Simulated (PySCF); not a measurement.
Spectra and structures to be paired. Level of theory: PySCF 2.14.0, density-fitted response routines, TDDFT PBE0/def2-SVPD, vertical, gas phase, core orbitals frozen in the response. Geometries: GFN2-xTB; one conformer of each isolated species. Triplets are in the Tamm–Dancoff approximation. Ions are computed without counter-ions or solvent.

A. `C#C[C@H](C#CC)CC`
B. `C=CC(=O)OCC`
C. `C=C(C)C(=O)OC`
D. `CC(=S)[C-](C#N)C#N`
E. `CCC(=C=O)OC`

Lowest singlet levels (six at most, fewer where fewer were computed) with oscillator strengths:

1. 3.10 eV (f 0.000); 4.17 eV (f 0.368); 4.67 eV (f 0.000); 5.05 eV (f 0.043); 5.07 eV (f 0.019); 5.08 eV (f 0.012); T1 2.69 eV
2. 5.00 eV (f 0.000); 6.05 eV (f 0.220); 6.69 eV (f 0.140); 7.17 eV (f 0.000); 7.33 eV (f 0.003); 7.68 eV (f 0.018); T1 3.69 eV
3. 2.40 eV (f 0.000); 5.31 eV (f 0.011); 6.05 eV (f 0.011); 6.27 eV (f 0.010); 6.32 eV (f 0.002); 6.55 eV (f 0.004); T1 1.91 eV
4. 6.49 eV (f 0.003); 6.59 eV (f 0.001); 6.72 eV (f 0.020); 6.79 eV (f 0.022); 6.85 eV (f 0.005); 6.92 eV (f 0.003); T1 5.36 eV
5. 4.86 eV (f 0.000); 6.44 eV (f 0.127); 6.52 eV (f 0.343); 7.23 eV (f 0.001); 7.69 eV (f 0.000); 7.77 eV (f 0.032); T1 3.87 eV

Question: Match each spectrum to its molecule.

Answer: 1 = D, 2 = C, 3 = E, 4 = A, 5 = B.
- A: S1 at 6.49 eV, HOMO→LUMO+1 (48%), HOMO-1→LUMO+1 (29%); Löwdin shares by element: HOMO carbon 77% or more (atoms not listed hold the other 23%); LUMO carbon 38% or more (atoms not listed hold the other 62%); HOMO -7.28 and LUMO 0.62 eV.
- B: S1 at 4.86 eV, HOMO→LUMO (97%); Löwdin shares by element: HOMO oxygen 77%, carbon 17% or more; LUMO carbon 68% or more, oxygen 13% or more (atoms not listed hold the other 20%); HOMO -8.09 and LUMO -1.39 eV; point group Cs, 2 of its 6 listed states under f = 0.0005.
- C: S1 at 5.00 eV, HOMO-1→LUMO (96%); Löwdin shares by element: HOMO carbon 72% or more, oxygen 11% or more (atoms not listed hold the other 16%); LUMO carbon 64% or more, oxygen 14% or more (atoms not listed hold the other 22%); HOMO -7.79 and LUMO -1.24 eV.
- D: S1 at 3.10 eV, HOMO→LUMO (100%); Löwdin shares by element: HOMO (one of a set within 0.03 eV) sulfur 77%, carbon 16% or more; LUMO carbon 41% or more, sulfur 28%, nitrogen 6% or more (atoms not listed hold the other 25%); HOMO -2.14 and LUMO 2.50 eV; point group Cs, 2 of its 6 listed states under f = 0.0005.
- E: S1 at 2.40 eV, HOMO→LUMO (99%); Löwdin shares by element: HOMO carbon 47% or more, oxygen 42%; LUMO carbon 48% or more, oxygen 39%; HOMO -5.95 and LUMO -1.47 eV.
B and C have S1 within 0.14 eV of each other; their strongest listed levels stand at 6.52 eV (f 0.343) and 6.05 eV (f 0.220).

Time and hardware: 5 timed runs behind this (TDDFT PBE0/def2-SVPD; inputs of 11 to 18 atoms) took 19 to 55 s of wall time each (median 27 s), on one thread of Arm Neoverse V1 or Arm Neoverse V2 (where recorded). Some hosts were shared with other jobs.
